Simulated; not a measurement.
All-electron atom: Md88+ in [Ne] 3s2 3p1. Calculated with a radial shooting solver on a logarithmic mesh with Libxc functionals: scalar-relativistic Kohn-Sham, PBEsol, spin-polarised, spherical densities, finite nucleus; open shells are filled with parallel spins first (spin-orbit coupling, left out, can overturn this in heavy ions); Fermi nuclear charge, rms radius 5.89 fm (estimated from 0.836 A^(1/3) + 0.57 fm).

Normalised radial functions P(r) = r R(r), r in bohr:

```
   r/bohr * 2s up, o 3d up (the largest magnitude, 4.64, reaches the edge; | marks zero, & curves that meet)
 0.001298                             o         *
 0.001787                             o           *
 0.002461                             o             *
 0.003362                             o              *
  0.00463                             o              *
 0.006377                             o             *
 0.008781                             o          *
  0.01209                             |o  *
  0.01665                        *    |o
  0.02293             *               |  o
  0.03158     *                       |     o
  0.04349  *                          |         o
   0.0599       *                     |             o
  0.08183                *            |                 o
   0.1127                        *    |                o
   0.1552                            *|           o
   0.2137                             *    o
   0.2943                             *o
   0.4053                             &
```

2s up: eigenvalue -37195 eV, 1 radial node at r = 0.0141 bohr, <r> = 0.0490 bohr, 90 % of the charge inside 0.0769 bohr. 3d up (empty): eigenvalue -12472.6 eV, 0 radial nodes, <r> = 0.110 bohr, 90 % of the charge inside 0.168 bohr.

Timing: the run behind this took 0.12 s on one thread (processor not recorded).
